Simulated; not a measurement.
Values are calculated unless marked as measured or tabulated.
Rn2+, configuration [Hg] 6p4 (the NIST ground configuration). Level of theory: scalar-relativistic Kohn-Sham, SCAN, spin-polarised, spherical densities, finite nucleus; open shells are filled with parallel spins first (spin-orbit coupling, left out, can overturn this in heavy ions); meta-GGA in the generalised Kohn-Sham scheme; Fermi nuclear charge, rms radius 5.6915 fm (a radial shooting solver on a logarithmic mesh with Libxc functionals).

Normalised radial functions P(r) = r R(r), r in bohr:

r,5d down
0.0006823,0.0000
0.0007879,0.0000
0.0009173,0.0000
0.001068,0.0000
0.001233,0.0000
0.001436,0.0000
0.001671,0.0001
0.00193,0.0001
0.002247,0.0001
0.002616,0.0002
0.003046,0.0003
0.003517,0.0005
0.004095,0.0007
0.004767,0.0010
0.005505,0.0015
0.006409,0.0022
0.007461,0.0033
0.008616,0.0049
0.01003,0.0072
0.01168,0.0105
0.01349,0.0151
0.0157,0.0219
0.01828,0.0315
0.02111,0.0440
0.02457,0.0619
0.02861,0.0857
0.03304,0.1148
0.03846,0.1531
0.04478,0.1992
0.05171,0.2488
0.0602,0.3039
0.07008,0.3558
0.08159,0.3942
0.09422,0.4068
0.1097,0.3813
0.1277,0.3046
0.1475,0.1795
0.1717,-0.0020
0.1999,-0.2129
0.2308,-0.4031
0.2687,-0.5477
0.3128,-0.5885
0.3613,-0.5028
0.4206,-0.2801
0.4896,0.0490
0.5655,0.4006
0.6583,0.7420
0.7664,0.9937
0.8851,1.1050
1.03,1.0835
1.2,0.9490
1.385,0.7622
1.613,0.5498
1.877,0.3591
2.186,0.2082
2.524,0.1094
2.939,0.0486
3.421,0.0195
3.951,0.0069
4.599,0.0018
5.354,0.0004
6.184,0.0001
7.199,0.0000

5d down: eigenvalue -66.829 eV, 2 radial nodes at r = 0.171, 0.480 bohr, <r> = 1.07 bohr, 90 % of the charge inside 1.58 bohr.

The calculation behind this took 0.29 s of wall time on one thread (processor not recorded).
